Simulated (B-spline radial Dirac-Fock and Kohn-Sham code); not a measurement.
## Magnetic form factor of the 4f shell of Np³⁷⁺

System: Np³⁷⁺ in the configuration [Kr] 4d10 4f10.

Level of theory: configuration-average Dirac-Fock orbitals; an atomic code on a B-spline grid. ⟨j_K⟩ is the integral of the 4f radial density with the spherical Bessel function j_K(4πsr), s = sin θ/λ.

Hund's rules give S = 2, L = 6, J = 8 for 4f10, so g = 1.250, and the dipole approximation is F = ⟨j0⟩ + C₂⟨j2⟩ with C₂ = (2 − g)/g = 0.600.

```csv
s (Å⁻¹),⟨j0⟩,⟨j2⟩,⟨j4⟩,⟨j6⟩,F (dipole)
0,1.0000,0.0000,0.0000,0.0000,1.0000
0.04,0.9986,0.0005,0.0000,0.0000,0.9990
0.05,0.9979,0.0009,0.0000,0.0000,0.9984
0.06,0.9969,0.0012,0.0000,0.0000,0.9977
0.08,0.9945,0.0022,0.0000,0.0000,0.9959
0.1,0.9915,0.0034,0.0000,0.0000,0.9935
0.13,0.9857,0.0057,0.0000,0.0000,0.9891
0.16,0.9783,0.0086,0.0000,0.0000,0.9835
0.21,0.9630,0.0147,0.0001,0.0000,0.9718
0.26,0.9438,0.0222,0.0002,0.0000,0.9571
0.34,0.9058,0.0369,0.0006,0.0000,0.9279
0.43,0.8535,0.0567,0.0014,0.0000,0.8875
0.55,0.7714,0.0865,0.0035,0.0001,0.8233
0.7,0.6558,0.1258,0.0083,0.0004,0.7313
0.9,0.4952,0.1737,0.0192,0.0013,0.5994
1.14,0.3172,0.2135,0.0384,0.0043,0.4454
1.46,0.1364,0.2281,0.0692,0.0125,0.2732
```

Radial moments of the shell: ⟨r²⟩ = 0.1160, ⟨r⁴⟩ = 0.02195, ⟨r⁶⟩ = 0.006190 in powers of bohr.

Values without a named source are computed, but for edge energies of neutral atoms, which are taken from tables.
